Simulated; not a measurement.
C2H8AlNO2, SMILES `C[N](C)[Al]([OH])[OH]`. The species carries charge 0 and has multiplicity 1.

```xyz
14

C    -0.2331   -1.5956    0.3649
N    -0.2131   -0.2550   -0.1598
C    -1.0835   -0.0934   -1.3004
Al    0.7558    1.0679    0.4941
O     1.7816    0.9190    1.8346
O     0.6365    2.5680   -0.2826
H     0.4344   -1.6924    1.2255
H    -1.2403   -1.8903    0.6950
H     0.0892   -2.3326   -0.3855
H    -1.0445    0.9317   -1.6737
H    -0.7978   -0.7635   -2.1245
H    -2.1293   -0.3201   -1.0458
H     1.9160    0.1246    2.3452
H     1.1280    3.3316    0.0130
```

Problem. List the harmonic frequencies (cm⁻¹, unscaled) at PBE0-D4/def2-TZVP. (Estimate.)

Solution. The program gave: 65, 128, 159, 214, 229, 246, 258, 288, 313, 318, 348, 577, 622, 647, 838, 927, 1037, 1096, 1118, 1170, 1229, 1324, 1442, 1468, 1469, 1480, 1501, 1521, 2973, 2980, 3008, 3019, 3094, 3120, 3971, 3984.

Problem. Is this a minimum?

Solution. Yes, all 36 modes are real.

Problem. Give the ideal-gas thermochemistry at 298.15 K and 1 bar (rigid rotor, harmonic oscillator; point group Cs, symmetry number 1).

Solution. Zero-point energy 288.2 kJ/mol; H(298) − E = 315.1 kJ/mol; entropy 385.0 J/(mol·K), of which translation 166.9, rotation 115.7, vibration 102.4; G(298) − E = 200.3 kJ/mol. Modes under 100 cm⁻¹ are hindered rotations or soft bends, so the harmonic entropy is rough.

Wall-clock times of runs on this molecule (14 atoms): PBE0-D4/def2-TZVP relaxation, 21 s; PBE0-D4/def2-TZVP vibrational analysis, 2.7 min. They ran on 4 threads of Intel Xeon 6975P-C. The hosts were shared, so the times are rough. The program was a development build.
